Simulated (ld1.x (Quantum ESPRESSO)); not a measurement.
**Po: variants of one ultrasoft potential**

Base potential:

- Element: polonium (Po)
- Generator: ld1.x (Quantum ESPRESSO) 7.5
- Type: ultrasoft
- Functional: LDA (PZ)
- Relativity: scalar-relativistic
- Frozen core: [Xe] 4f14 5d10
- Valence charge: 6
- Reference configuration: 6s2 6p4
- Partial waves: 6s (bound): rcut 1.70, rcutus 2.05 bohr; 6s channel at 1.9 Ry: rcut 1.70, rcutus 2.05 bohr; 6p (bound): rcut 1.70, rcutus 1.90 bohr; 6p channel at 0.85 Ry: rcut 1.70, rcutus 1.90 bohr
- Local potential: all-electron potential smoothed inside 1.70 bohr (lloc = -2)
- Core correction: Bessel-smoothed model core inside 1.60 bohr
- Augmentation charge: built from norm-conserving waves at rcut, not smoothed further

Cutoffs, loose and tight: the cutoffs (Ry, on a coarse ladder) from which the occupation-weighted sum of valence levels, in a spherical-Bessel basis at the reference potential, stays within 10 and 1 mRy of its value at 400 Ry. They do not see the model core or the augmentation charge, which bear on the density cutoff. Test errors are all-electron minus pseudo excitation energies from the reference, over the configurations 6s2 6p3; 6s2 6p2; 6s2 6p1; 6s1 6p4; 6s1 6p5; 6s0 6p6; 6s2 6p3.5 (two spin-polarised tests are not counted in the largest error). A dash means not determined; rows that change the core or the reference have their own tests. The largest error is taken over the tests solved by every variant that gives reliable tests at all: 6s1 6p4; 6s2 6p1; 6s2 6p2.

A true bound ghost makes a file unfit for plane-wave use even where its test errors are small: the radial tests pick states by their node count and pass the ghost by. Where a test does run into it, the solver fails or the error is huge.

Cutoffs are not given where the Bessel-basis levels miss the radial ones by over 6 mRy, ghosts where they miss by over 20 mRy; a channel whose overlap is not positive is not tested.

| change | outcome | cutoff, loose | cutoff, tight | bound ghosts | largest test error (meV) |
| --- | --- | --- | --- | --- | --- |
| base | generated | 15 Ry | 30 Ry | d | -215 |
| waves 6p (bound): rcut 1.70, rcutus 1.88 bohr; 6p channel at 0.85 Ry: rcut 1.70, rcutus 1.88 bohr | failed: run_pseudo: Errors in PS-KS equation | – | – | – | – |
| reference 6s2 6p3 | generated | 15 Ry | 25 Ry | d | -376 over the solved tests; 1 of 9 tests not solved or not reliable |
| augmentation PSQ, inside the norm-conserving radii | failed: chargeps: negative rho | – | – | – | – |
| local potential all-electron potential smoothed inside 1.90 bohr (lloc = -2) | generated | 15 Ry | 30 Ry | d | -203 |
| core correction Bessel-smoothed model core inside 2.36 bohr | generated | 15 Ry | 30 Ry | d | test run stopped at test 1 of 9 (negative rho) |
| all radii but the core radius scaled by about 0.75 (s 1.54, p 1.42 bohr, rcut 1.28/1.28); local potential all-electron potential smoothed inside 1.28 bohr (lloc = -2) | failed: chargeps: negative rho | – | – | – | – |
| type TM semilocal; waves now 6p (bound): rc 1.90 bohr; 6s (bound): rc 2.05 bohr; local potential the s channel | generated | 30 Ry | 55 Ry | none | -157 |
| wave 6s channel at 1.9 Ry: rcut 1.70, rcutus 2.05 bohr becomes 6s channel at -0.88 Ry: rcut 1.70, rcutus 2.05 bohr | generated | 15 Ry | 30 Ry | d | test run stopped at test 1 of 9 (negative rho) |
| waves 6s (bound): rcut 1.70, rcutus 2.84 bohr; 6s channel at 1.9 Ry: rcut 1.70, rcutus 2.84 bohr | generated | 15 Ry | 30 Ry | d | test run stopped at test 1 of 9 (negative rho) |

Q: What comes out with this change to the base: local potential all-electron potential smoothed inside 0.76 bohr (lloc = -2)?

A: outcome: generated, overlap not positive; bound ghosts: p, d (s not tested, overlap not positive); largest test error (meV): -207. A file whose overlap is not positive is unfit for use, and its test errors describe a broken file.

Run times: 11 timed runs behind this (3 unconverged or failed) lasted 0.13 to 2.6 s of wall time each (median 1 s), on one thread (processor not recorded).
